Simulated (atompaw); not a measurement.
**Pseudopotential generation for Te (Z = 52): PAW (atompaw), PBE, scalar-relativistic.**

Te, PAW, made with atompaw 4.2.0.5 (PBE, scalar-relativistic). Core [Kr] 4d10, reference 5s2 5p3.5 (charge +0.5). Waves: 5s (bound): rc 1.50 bohr; 5s channel at -0.4 Ry: rc 2.60 bohr; 5p (bound): rc 2.60 bohr; 5p channel at 2.25 Ry: rc 2.60 bohr; 5d channel at 0.4 Ry: rc 2.60 bohr. Local part: ultrasoft scheme with l = 3 at -0.5 Ry, radius 2.10 bohr. Core correction: smooth core density matched at 1.70 bohr. Augmentation charge: besselshape compensation charge, radius 2.45 bohr; PAW radius 2.60 bohr; waves and projectors: custom polynom2 7 10 vanderbiltortho.

All-electron outer shells of the reference configuration (PBE, scalar-relativistic, ld1.x):

```csv
shell,level (eV),outermost node (bohr),outermost maximum (bohr)
4d,-45.98,0.36,0.81
5s,-19.14,0.91,1.80
5p,-9.69,1.00,2.14
```

Question: Does this generation succeed?

Answer: No. atompaw 4.2.0.5 stopped with "atompaw: The overlap operator has at least one negative eigenvalue!": the overlap operator built from these waves and projectors is not positive definite.

Run time: the atompaw run behind this lasted 1.8 s of wall time on one thread (processor not recorded).
